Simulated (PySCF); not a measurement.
**Fine-structure interval of Pa⁴⁶⁺ by level of theory**

Pa⁴⁶⁺ [Kr] 4d9 [4d3/2^4 4d5/2^5, M_J = 5/2] → Pa⁴⁶⁺ [Kr] 4d9 [4d3/2^3 4d5/2^6, M_J = 3/2], as a difference of total energies. Computed with PySCF 2.14 in an uncontracted even-tempered set (16 s from 6.3 bohr⁻², ratio 2.8; 14 p from 8.2 bohr⁻², ratio 2.8; 9 d from 8.2 bohr⁻², ratio 2.8; 3 f from 36 bohr⁻², ratio 3), with the two-component X2C-1e Hamiltonian. Correlated levels: [Ar] 3d10 frozen; the 90 highest virtual spinors dropped. "Screened" scales the spin-orbit matrix elements by Boettger's factors to mimic the two-electron term; Breit and QED terms are absent.

```tsv
method	fine-structure interval (cm⁻¹)
GHF (screened spin-orbit)	432670
GMP2 (screened spin-orbit)	433220
GHF (bare spin-orbit)	486870
```
